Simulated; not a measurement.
`FC(F)(F)SC(F)(F)F`. The species carries charge 0 and has multiplicity 1.

Z-matrix (Å, degrees):
```
C
F 1 1.326
F 1 1.331 2 108.5
F 1 1.326 2 107.7 3 -117.3
S 1 1.819 2 113.1 3 116.9
C 5 1.819 1 99.9 2 61.4
F 6 1.326 5 113.1 1 -61.4
F 6 1.331 5 105.7 1 -180.0
F 6 1.326 5 113.1 1 61.4
```

(1) What are the harmonic wavenumbers in cm⁻¹ at PBE0-D4/def2-TZVP (finite differences of forces, unscaled)? (Best estimate.)

## Answers

(1) Computed: 14, 78, 126, 279, 283, 302, 363, 479, 481, 549, 549, 550, 596, 778, 781, 1086, 1174, 1190, 1199, 1225, 1251.

Wall time of a run on this molecule: PBE0-D4/def2-TZVP vibrational analysis, 2.6 min. It ran on one NVIDIA H100 GPU, with 2 threads of AMD EPYC 7R13. Shared host and GPU; development build.
